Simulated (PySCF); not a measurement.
Work out the structure from these simulated measurements.

Elements present: C, H, O and Si. Monoisotopic mass: 172.0196 u.

| Item | Value |
| --- | --- |
| 1H NMR | chemical shifts (computed TMS as zero) by class: 6.71 (1 H), 4.78 (2 H), 4.16 (6 H), 2.48 (3 H) ppm [GIAO PBE0/pcSseg-1] |
| 13C NMR | chemical shifts (computed TMS as zero) by class: 200.3 (1 C), 173.2 (1 C), 143.3 (1 C), 28.3 (1 C), 11.1 (1 C) ppm [GIAO PBE0/pcSseg-1] |
| Dipole | 3.18 D [PBE0/pcSseg-1] |
| Rotational structure | rotational constants A, B, C: 1.149, 0.878, 0.744 GHz [GFN2-xTB] |
| NMR, other nuclei | isotropic shieldings of nuclei other than C and H, by class: -351 (1 O), 395 (1 Si), 411 (2 Si) ppm [GIAO PBE0/pcSseg-1] |

Electronic properties: PySCF, gas phase, density fitting. Levels stand in brackets. Geometry: GFN2-xTB, one conformer, isolated molecule. GFN2-xTB frequencies show an imaginary mode (38i cm⁻¹), so this geometry is no minimum at that level. Each NMR value is the plain mean over a class of atoms that symmetry, rotation or inversion makes alike.

Task: Which formula fits the mass and the elements?

Result: C5H12OSi3 (calculated 172.0196). No other formula that holds each of these elements comes within 0.0003 u with a fitting electron parity and a possible valence count.

Task: Give a SMILES that accounts for the data.

Result: Numbering: `[CH3:1][C:2](=[O:3])[C:4]1=[CH:5][SiH2:6][C:7]1([SiH3:8])[SiH3:9]`. Its formula, C5H12OSi3, gives 3 degrees of unsaturation: 1 ring and 2 π bonds in the structure found. 5 carbons fall into 5 classes; from least to most shielded: ketone carbonyl carbon [C2] (200.3 ppm), fully substituted alkene carbon [C4] (173.2 ppm), alkene CH carbon [C5] (143.3 ppm), methyl carbon next to a carbonyl [C1] (28.3 ppm), ring sp3 carbon bound to silicon [C7] (11.1 ppm). Hydrogen classes from least to most shielded: 1 H on an alkene CH carbon, C5 (6.71 ppm), 2 H on an SiH2 silicon, Si6 (4.78 ppm), 6 H on 2 SiH3 silicons, Si8/Si9 (4.16 ppm, a mean of values up to 0.7 ppm apart in this geometry), 3 H on a methyl carbon next to a carbonyl, C1 (2.48 ppm). The other shieldings belong to: -351 ppm, ketone oxygen [O3]; 395 ppm, SiH2 silicon [Si6]; 411 ppm, SiH3 silicon [Si8/Si9]. The optimised geometry has point group Cs and is an asymmetric top. Structure: `CC(=O)C1=C[SiH2]C1([SiH3])[SiH3]`. Computed isomers that give other values at the same levels: `O=C1[SiH2][SiH2][SiH2][C@@H]1C1CC1` (13C chemical shifts (computed TMS as zero) by class: 250.6 (1 C), 56.4 (1 C), 14.0 (1 C), 9.4 (1 C), 7.3 (1 C) ppm); `[SiH3]C([SiH3])([SiH3])c1ccco1` (13C chemical shifts (computed TMS as zero) by class: 160.5 (1 C), 144.8 (1 C), 119.6 (1 C), 112.4 (1 C), -2.8 (1 C) ppm); `C#C[SiH2][Si@H]1C[C@H](O[SiH3])C1` (13C chemical shifts (computed TMS as zero) by class: 106.3 (1 C), 83.7 (1 C), 71.2 (1 C), 23.9 (2 C) ppm). The assignments are read from this structure; whether some other isomer fits the data as well wasn't checked.

Shape of the structure used: `[CH3:1][C:2](=[O:3])[C:4]1=[CH:5][SiH2:6][C:7]1([SiH3:8])[SiH3:9]`: C1–C2–C4–C5 0°.

Cost: 4 timed runs behind this (PBE0/pcSseg-1 NMR shielding; inputs of 21 atoms) took 57 s to 2.7 min of wall time each, on one thread of various Arm Neoverse and Intel Xeon processors. The hosts were shared with other jobs, which can slow a run.
